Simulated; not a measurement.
A further run on Sm(SMe)3 (C3H9S3Sm).

```yaml
crystal:
  periodic: [false, false, false]
  atoms:
    - {symbol: Sm, position_ang: [0.204742, 0.985729, 1.136633]}
    - {symbol: S, position_ang: [2.685093, 0.190715, 0.546983]}
    - {symbol: C, position_ang: [1.817790, -0.569127, -0.883167]}
    - {symbol: H, position_ang: [0.693303, -0.504486, -0.846664]}
    - {symbol: H, position_ang: [2.039560, -1.654334, -0.935349]}
    - {symbol: H, position_ang: [2.141373, -0.090371, -1.828924]}
    - {symbol: S, position_ang: [-0.350899, 3.332535, 0.019122]}
    - {symbol: C, position_ang: [-1.554851, 2.344522, -0.953115]}
    - {symbol: H, position_ang: [-1.579661, 1.248367, -0.695069]}
    - {symbol: H, position_ang: [-1.320933, 2.411476, -2.034470]}
    - {symbol: H, position_ang: [-2.585697, 2.717126, -0.788695]}
    - {symbol: S, position_ang: [-1.625878, -0.966055, 0.926308]}
    - {symbol: C, position_ang: [-0.348535, -2.159904, 1.492550]}
    - {symbol: H, position_ang: [0.651813, -1.691223, 1.681599]}
    - {symbol: H, position_ang: [-0.192834, -2.948932, 0.728098]}
    - {symbol: H, position_ang: [-0.674394, -2.646027, 2.434151]}
basis:
  gaussian: {orbitals: def2-TZVP}
magnetization: {spin_polarized: true, initial_magnetization: 5}
hamiltonian: {xc: {name: PBE0}, dispersion: d4}
scf: {omitted_lower_state_checks: [starts]}
```

```sh
$ dft run in.yaml --threads 4 --pin off --events-out ev --progress --plain --max-ram 6963MiB
```

It prints (some lines left out):

```
Functional definition: PBE0
basis functions trapped inside cores are left out: 1
2671 factors; their error is unknown
mean field evaluation 1: about -53634.9801 eV, gradient 7.6e1 eV
mean field evaluation 2: about -52068.6427 eV, gradient 9.1e2 eV
mean field evaluation 4: about -53649.6845 eV, gradient 4.0e1 eV
mean field evaluation 8: about -53657.3167 eV, gradient 3.4e0 eV
mean field evaluation 16: about -53657.4949 eV, gradient 2.0e-1 eV
mean field evaluation 32: about -53657.7345 eV, gradient 1.4e-1 eV
mean field evaluation 64: about -53657.7733 eV, gradient 1.3e-5 eV
mean field -53657.77327969 eV, -1971.8867974835 hartree, gradient 6.7e-6 eV, S^2 8.876606; 0 other end points of the search recorded, 0 dependent functions left out
reference -53657.77333327 eV, -1971.8867994527 hartree; 57, 52 occupied and 293, 298 virtual orbitals, 2671 factors
Total energy: -53658.19864945 eV, -1971.9024295339 hartree
Checks for a lower state left out: starts
```

Hardware: 4 threads of Arm Neoverse V2 on a shared host. Wall time 7.6 min, peak host memory 1.9 GiB.

In the def2 sets Sm takes a core potential; there is no spin–orbit coupling. With an open 4f shell the SCF may have ended on a state above the lowest. The charge 0 sextet is spin-contaminated (final ⟨S²⟩ up to 8.88, 8.75 for a pure state).
